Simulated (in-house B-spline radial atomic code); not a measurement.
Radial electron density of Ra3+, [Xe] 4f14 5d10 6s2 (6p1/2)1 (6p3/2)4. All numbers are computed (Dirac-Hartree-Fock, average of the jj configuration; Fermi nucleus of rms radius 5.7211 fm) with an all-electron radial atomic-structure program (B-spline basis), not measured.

Columns: r (bohr), 4πr²n(r) (electrons per bohr), bar.

```
0.000353     3.99 #
 0.00044    5.565 #
0.000549    7.722 ##
0.000684    10.62 ###
0.000853    14.52 ####
 0.00106    19.59 #####
 0.00133    26.51 #######
 0.00165    34.92 #########
 0.00206     45.7 ############
 0.00257    58.68 ###############
  0.0032    73.54 ###################
 0.00399    89.81 #######################
 0.00498    106.1 ############################
 0.00621    120.4 ###############################
 0.00774    130.1 ##################################
 0.00965    133.4 ###################################
   0.012      130 ##################################
   0.015    122.4 ################################
  0.0187    117.3 ###############################
  0.0233    121.7 ################################
  0.0291    138.2 ####################################
  0.0362    158.8 #########################################
  0.0452    168.5 ############################################
  0.0563    157.7 #########################################
  0.0702    138.8 ####################################
  0.0875    137.4 ####################################
   0.109    155.5 #########################################
   0.136    158.8 #########################################
    0.17    126.2 #################################
   0.211    97.44 #########################
   0.264    104.7 ###########################
   0.329    113.1 ##############################
    0.41    86.29 #######################
   0.511    50.61 #############
   0.637    35.96 #########
   0.794    31.06 ########
    0.99    21.74 ######
    1.23    12.67 ###
    1.54    7.951 ##
    1.92    5.366 #
    2.39    2.856 #
    2.98   0.9913 
    3.72   0.2005 
    4.63  0.02185 
    5.78 0.001036 
     7.2 1.88e-05
```

On this grid the curve has 4 maxima, near 0.00965, 0.0452, 0.136, 0.329 bohr.

The 6p3/2 radial function P(r) = rR(r), positive near the nucleus, with its small component Q(r) (sign convention: Q ≈ (P' + κP/r)/2c):

```tsv
r (bohr)	P	Q
0.00106	0.001044	-0.0001728
0.00165	0.00235	-0.0003898
0.00257	0.005219	-0.0008684
0.00399	0.01126	-0.001883
0.00621	0.02351	-0.00397
0.00965	0.04619	-0.007933
0.015	0.08257	-0.01465
0.0233	0.1254	-0.02385
0.0362	0.1394	-0.03148
0.0563	0.05831	-0.02798
0.0875	-0.1226	-0.006481
0.136	-0.1798	0.01675
0.211	0.1089	0.01069
0.329	0.256	-0.01081
0.511	-0.2282	-0.005726
0.794	-0.3592	0.007701
1.23	0.4005	0.003253
1.92	0.8279	-0.003489
2.98	0.4357	-0.002507
4.63	0.0701	-0.0004296
7.2	0.002131	-1.334e-05
```

Cost: a run of the calculation behind this took 1.5 s on one thread (processor not recorded).
